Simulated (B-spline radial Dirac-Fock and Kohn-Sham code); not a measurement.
# Magnetic form factor of the 4f shell of Th³²⁺

System: Th³²⁺ in the configuration [Kr] 4d10 4f12.

Input of the calculation (task.json; shells as n, l, electrons):

```json
{"items": [{
  "Z": 90,
  "q": 32,
  "cfg": [[1, 0, 2], [2, 0, 2], [2, 1, 6], [3, 0, 2], [3, 1, 6], [3, 2, 10], [4, 0, 2], [4, 1, 6], [4, 2, 10], [4, 3, 12]],
  "A": 232,
  "rrms": 5.7848,
  "do": ["scatter"],
  "s": [0.0, 0.05, 0.1, 0.15, 0.2, 0.25, 0.3, 0.35, 0.4, 0.45, 0.5, 0.6, 0.7, 0.8, 0.9, 1.0, 1.1, 1.2, 1.4, 1.6, 1.8, 2.0, 2.5, 3.0, 3.5, 4.0, 5.0, 6.0],
  "pz": [0, 0.1, 0.2, 0.3, 0.4, 0.5, 0.6, 0.8, 1.0, 1.2, 1.4, 1.6, 1.8, 2.0, 2.5, 3.0, 4.0, 5.0, 7.0, 10.0, 15.0, 20.0, 30.0, 40.0, 60.0, 100.0],
  "hv_scatter": [8047.8, 10000, 20000, 30000, 50000, 100000, 200000, 1000000]
}]}
```

Launch: `python xray_run.py task.json out`

Model: Dirac-Fock densities. Program: a radial B-spline solver. ⟨j_K⟩ is the integral of the 4f radial density with the spherical Bessel function j_K(4πsr), s = sin θ/λ.

Hund's rules give S = 1, L = 5, J = 6 for 4f12, so g = 1.167, and the dipole approximation is F = ⟨j0⟩ + C₂⟨j2⟩ with C₂ = (2 − g)/g = 0.714.

```
s (Å⁻¹)    ⟨j0⟩    ⟨j2⟩    ⟨j4⟩    ⟨j6⟩  F (dipole)
      0  1.0000  0.0000  0.0000  0.0000      1.0000
   0.05  0.9975  0.0010  0.0000  0.0000      0.9982
    0.1  0.9899  0.0040  0.0000  0.0000      0.9928
   0.15  0.9775  0.0090  0.0000  0.0000      0.9839
    0.2  0.9604  0.0157  0.0001  0.0000      0.9716
   0.25  0.9388  0.0242  0.0002  0.0000      0.9560
    0.3  0.9130  0.0341  0.0005  0.0000      0.9374
   0.35  0.8835  0.0454  0.0009  0.0000      0.9159
    0.4  0.8506  0.0577  0.0015  0.0000      0.8918
   0.45  0.8148  0.0709  0.0023  0.0000      0.8654
    0.5  0.7765  0.0847  0.0034  0.0001      0.8369
    0.6  0.6944  0.1129  0.0066  0.0003      0.7751
    0.7  0.6082  0.1407  0.0112  0.0006      0.7086
    0.8  0.5213  0.1661  0.0173  0.0012      0.6399
    0.9  0.4369  0.1879  0.0249  0.0021      0.5711
      1  0.3575  0.2051  0.0338  0.0035      0.5040
    1.1  0.2849  0.2173  0.0436  0.0055      0.4401
    1.2  0.2201  0.2243  0.0539  0.0080      0.3803
    1.4  0.1161  0.2240  0.0744  0.0149      0.2761
    1.6  0.0445  0.2085  0.0923  0.0238      0.1934
```

Radial moments of the shell: ⟨r²⟩ = 0.1371, ⟨r⁴⟩ = 0.03128, ⟨r⁶⟩ = 0.01078 in powers of bohr.
